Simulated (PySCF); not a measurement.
C5H4ClFO.
Geometry (PBE0-D3(BJ)/def2-SVP, Å), atoms numbered from 1 in this order:
```
atom  x, y, z in Å
F1     2.3331    0.7378    1.2176
C2     1.9014    0.3401   -0.0266
C3     0.4515    0.0563   -0.0463
C4    -0.2776   -1.0970    0.0138
C5    -1.6534   -0.7172    0.0098
C6    -1.6411    0.6468   -0.0474
Cl7   -2.8992    1.7835   -0.0879
O8    -0.3917    1.1243   -0.0826
H9     2.1421    1.1418   -0.7444
H10    2.4457   -0.5724   -0.3169
H11    0.1252   -2.1068    0.0602
H12   -2.5330   -1.3537    0.0427
```

All values: CAM-B3LYP/def2-SVPD (PySCF, non-relativistic), on one gas-phase PBE0-D3(BJ)/def2-SVP geometry that isn't relaxed in the solvent. The solvent is an IEF-PCM continuum (Bondi radii, 1.10 Å for H, scaled by 1.2), and excitations are vertical TDDFT with non-equilibrium linear response and a frozen core. Only the electrostatic response of the medium enters.

| run | E − E(gas) (kcal/mol) | HOMO (eV) | HOMO–LUMO gap (eV) | dipole (D) | lowest singlet (eV) | static polarisability (au) |
| --- | --- | --- | --- | --- | --- | --- |
| gas | 0.00 | -8.16 | 8.61 | 2.59 | 5.77 | 75.9 |
| P | -4.67 | -8.06 | 8.62 | 3.44 | 5.70 | 100.7 |
| Q | -1.82 | -8.10 | 8.61 | 2.90 | 5.68 | 84.8 |

Task: The runs were made in acetonitrile and cyclohexane. Which run belongs to which solvent?

Result: P = acetonitrile, Q = cyclohexane. The dielectric constants are 2.017 (cyclohexane), 35.69 (acetonitrile), and the energy falls further as ε rises. The optical constants n² used for the excitations are 2.04, 1.81 in the same order. In this model the ground state sees the solvent through ε alone.

Task: How constant is the ratio of the lowering to (ε − 1)/(2ε + 1)?

Result: 
```
     solvent  (ε − 1)/(2ε + 1)  E − E(gas) (kcal/mol)  ratio (kcal/mol)  polarisation term (kcal/mol)
 cyclohexane             0.202                  -1.82              -9.0                         -1.94
acetonitrile             0.479                  -4.67              -9.7                         -5.52
```

The ratio changes by +7.8 % in size from cyclohexane to acetonitrile. The polarisation term is half the interaction of the solute with the induced surface charges.

Run times: 3 timed runs behind this (TDDFT CAM-B3LYP/def2-SVPD; inputs of 12 atoms) took 53 to 71 s of wall time each, on one thread of Arm Neoverse N1. The hosts were shared, so the times are rough.
